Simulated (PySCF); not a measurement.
CF3, charge -1, singlet, at a GFN2-xTB geometry of the parent state (a state made from the parent by changing its charge) (in this run its highest filled SCF level lies above zero, so its values depend strongly on the basis, on diffuse functions most of all); B3LYP/cc-pVDZ (PySCF).

PySCF was given this input:
```python
from pyscf import gto, scf, dft

mol = gto.Mole()
mol.atom = '''
    F    -0.61970144    1.10330442   -0.05681889
    C    -0.00906407   -0.00843182    0.30888598
    F    -0.64050898   -1.08653107   -0.11720652
    F     1.26625314   -0.01115214   -0.03189858
'''
mol.basis = 'cc-pvdz'
mol.charge = -1
mol.verbose = 5
mol.build()

mf = dft.RKS(mol)
mf.xc = 'b3lyp'
mf.kernel()
mf.analyze()
```

Problem. Predict the main parts of the log of this PySCF run.

Solution. 
```
PySCF version 2.14.0

[INPUT] verbose = 5
[INPUT] max_memory = 4000
[INPUT] num. atoms = 4
[INPUT] num. electrons = 34
[INPUT] charge = -1
[INPUT] spin (= nelec alpha-beta = 2S) = 0
[INPUT] symmetry False subgroup None
[INPUT] Mole.unit = angstrom
[INPUT] Symbol           X                Y                Z      unit          X                Y                Z       unit  Magmom
[...]
[INPUT] ---------------- BASIS SET ----------------
[INPUT] l, kappa, [nprim/nctr], expnt,             c_1 c_2 ...
[INPUT] F
[...]
                                2207              0.005553 -0.001308
                                502.8             0.028267 -0.006495
                                142.6             0.106444 -0.026691
                                46.47             0.286814 -0.07369
                                16.7              0.448641 -0.170776
                                6.356             0.264761 -0.112327
                                1.316             0.015333 0.562814
[...]
                                4.977             0.235718
                                1.347             0.508521
[...]
[INPUT] C
[...]
                                1000              0.005329 -0.001154
                                228               0.027077 -0.005725
                                64.71             0.101718 -0.023312
                                21.06             0.27474 -0.063955
                                7.495             0.448564 -0.149981
                                2.797             0.285074 -0.127262
                                0.5215            0.015204 0.544529
[...]
                                2.002             0.20948
                                0.5456            0.508557
[...]
nuclear repulsion = 123.637577494318
number of shells = 20
number of NR pGTOs = 104
number of NR cGTOs = 56
basis = cc-pvdz
ecp = {}

******** <class 'pyscf.dft.rks.RKS'> ********
method = RKS
initial guess = minao
damping factor = 0
level_shift factor = 0
DIIS = <class 'pyscf.scf.diis.CDIIS'>
diis_start_cycle = 1
diis_space = 8
diis_damp = 0
SCF conv_tol = 1e-09
SCF conv_tol_grad = None
SCF max_cycles = 50
direct_scf = True
direct_scf_tol = 1e-13
XC library pyscf.dft.libxc version 7.1.2
    S. Lehtola, C. Steigemann, M. J. T. Oliveira, and M. A. L. Marques,  SoftwareX 7, 1–5 (2018)
XC functionals = b3lyp
    P. J. Stephens, F. J. Devlin, C. F. Chabalowski, and M. J. Frisch,  J. Phys. Chem. 98, 11623 (1994)
radial grids:
[...]
converged SCF energy = -337.531317957566
Total Energy =                        -337.531317957565705
[...]
3 F 2py         -0.00007  -0.00007  -0.00010  -0.00005   0.00287
3 F 2pz          0.00157  -0.00070   0.00259   0.00190  -0.00003
3 F 3px         -0.04088   0.02111  -0.07710   0.08783   0.05062
3 F 3py          0.00159   0.03902   0.01130   0.00012  -0.02652
3 F 3pz         -0.04360   0.00136  -0.00074  -0.03460  -0.02266
3 F 3dxy        -0.01828  -0.40571  -0.12167  -0.00267   0.30629
3 F 3dyz        -0.00661  -0.00357   0.00562  -0.00326  -0.10800
3 F 3dz^2       -0.13911   0.11173  -0.41641   0.20824   0.04816
3 F 3dxz         0.43479  -0.04170   0.11019   0.34584   0.29148
3 F 3dx2-y2      0.33062  -0.13125   0.45746  -0.36180  -0.32691
               #56
0 F 1s          -0.00004
0 F 2s          -0.00039
0 F 3s          -0.03084
0 F 2px         -0.00400
0 F 2py         -0.00132
0 F 2pz         -0.00022
0 F 3px          0.02306
0 F 3py          0.03778
0 F 3pz         -0.00831
0 F 3dxy        -0.11664
0 F 3dyz         0.17899
0 F 3dz^2        0.03018
0 F 3dxz         0.09782
0 F 3dx2-y2      0.44802
1 C 1s           0.00000
1 C 2s          -0.00000
1 C 3s           0.00000
1 C 2px          0.00298
1 C 2py          0.00334
1 C 2pz          0.00018
1 C 3px         -0.05089
1 C 3py         -0.05694
1 C 3pz         -0.00305
1 C 3dxy        -0.22842
1 C 3dyz         0.00498
1 C 3dz^2        0.00127
1 C 3dxz         0.01449
1 C 3dx2-y2      0.19152
2 F 1s           0.00014
2 F 2s           0.00119
2 F 3s           0.09398
2 F 2px          0.00053
2 F 2py          0.00257
2 F 2pz          0.00030
2 F 3px          0.03914
2 F 3py          0.05151
2 F 3pz          0.03309
2 F 3dxy         0.39453
2 F 3dyz         0.33101
2 F 3dz^2       -0.02352
2 F 3dxz         0.23626
2 F 3dx2-y2     -0.12146
3 F 1s          -0.00009
3 F 2s          -0.00080
3 F 3s          -0.06314
3 F 2px          0.00165
3 F 2py         -0.00330
3 F 2pz         -0.00018
3 F 3px          0.04486
3 F 3py          0.03051
3 F 3pz         -0.01837
3 F 3dxy        -0.35275
3 F 3dyz         0.13101
3 F 3dz^2        0.05297
3 F 3dxz         0.24040
3 F 3dx2-y2     -0.29200
 ** Mulliken pop on meta-lowdin orthogonal AOs  **
 ** Mulliken pop  **
 ** Mulliken atomic charges  **
charge of    0F =     -0.33821
charge of    1C =      0.01463
charge of    2F =     -0.33821
charge of    3F =     -0.33821

WARN: System has nonzero charge -1; the dipole moment is origin-dependent.
Location of origin: [0. 0. 0.]

Dipole moment(X, Y, Z, Debye):  0.07048,  0.06556, -2.40201
```
